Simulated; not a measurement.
Values are calculated unless marked as measured or tabulated.
Species: Og I. Configuration: [Rn] 5f14 6d10 7s2 7p6 (a chosen configuration; the ground configuration is not known).

Level of theory: scalar-relativistic Kohn-Sham, PBEsol, spin-polarised, spherical densities, point nucleus (a radial shooting solver on a logarithmic mesh with Libxc functionals).

Energy parts (eV):
part                       energy
total                 -1482490.67
kinetic                2153786.70
electron-nucleus      -4128776.07
Hartree                 512890.61
exchange-correlation    -20391.90

Orbitals (lengths in bohr, moments of r in powers of bohr; <r^-3> diverges for s and p1/2; r(max) is where P^2 peaks):
orbital  occ.  eigenvalue (eV)  <r^-3>    r(max)
1s          2        -225988.9       -  0.004351
2s          2        -47404.04       -   0.03020
2p          6        -33516.02  151600   0.02961
3s          2        -12865.08       -   0.08899
3p          6        -9201.091   40900    0.1007
3d         10        -7335.636    3265   0.08396
4s          2        -3789.264       -    0.1983
4p          6        -2612.274   12160    0.2292
4d         10        -1904.764   921.6    0.2325
4f         14        -1278.071   216.2    0.1949
5s          2        -1050.546       -    0.3929
5p          6        -654.4122    3627    0.4620
5d         10        -391.0070   247.6    0.5065
6s          2        -226.5747       -    0.7603
5f         14        -154.4372   45.63    0.5458
6p          6        -111.7689   842.4    0.9352
6d         10         -35.9606   41.28     1.148
7s          2         -28.6740       -     1.598
7p          6          -7.1266   93.98     2.266

The highest occupied level is 7p at -7.127 eV. The density falls to 0.001 e/bohr^3 at r = 4.77 bohr.

Time and hardware: the calculation behind this took 0.48 s of wall time on one thread (processor not recorded).
